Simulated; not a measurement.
Results of a calculation; reference values are marked as such.
All-electron atom: O2+ in [He] 2s1.75 2p2.25 (fractional occupations, a model configuration).

Code: a radial shooting solver on a logarithmic mesh with Libxc functionals. Model: scalar-relativistic Kohn-Sham, PBE, spin-polarised, spherical densities, point nucleus; open shells are filled with parallel spins first.

Energy parts (eV):
part                     energy
total                 -1990.839
kinetic                1989.974
electron-nucleus      -4510.299
Hartree                 731.652
exchange-correlation   -202.166

Orbitals (lengths in bohr, moments of r in powers of bohr; <r^-3> diverges for s and p1/2; r(max) is where P^2 peaks; r(90%) holds 90 % of the orbital's charge):
1s up: occ. 1; eigenvalue (eV) -557.7714; r(max) 0.1292; r(90%) 0.358; <r> 0.1996
1s down: occ. 1; eigenvalue (eV) -555.5586; r(max) 0.1290; r(90%) 0.356; <r> 0.1990
2s up: occ. 1; eigenvalue (eV) -60.4163; r(max) 0.8275; r(90%) 1.59; <r> 1.019
2s down: occ. 0.75; eigenvalue (eV) -54.3178; r(max) 0.8395; r(90%) 1.65; <r> 1.049
2p up: occ. 2.25; eigenvalue (eV) -45.3332; <r^-3> 7.342; r(max) 0.7372; r(90%) 1.64; <r> 0.9873
2p down: occ. 0; eigenvalue (eV) -39.2793; <r^-3> 6.941; r(max) 0.7537; r(90%) 1.74; <r> 1.033

The highest occupied level is 2p up at -45.333 eV. Summed over all electrons, <r^2> = 5.055 bohr^2, which gives a Langevin (diamagnetic) susceptibility term of -4 x 10^-6 cm^3/mol. The density falls to 0.001 e/bohr^3 at r = 2.57 bohr.

Run on one thread of a shared host, so times are rough (Arm Neoverse N1): 0.11 s of CPU time, 0.12 s wall, 13 iterations on 2476 mesh points.
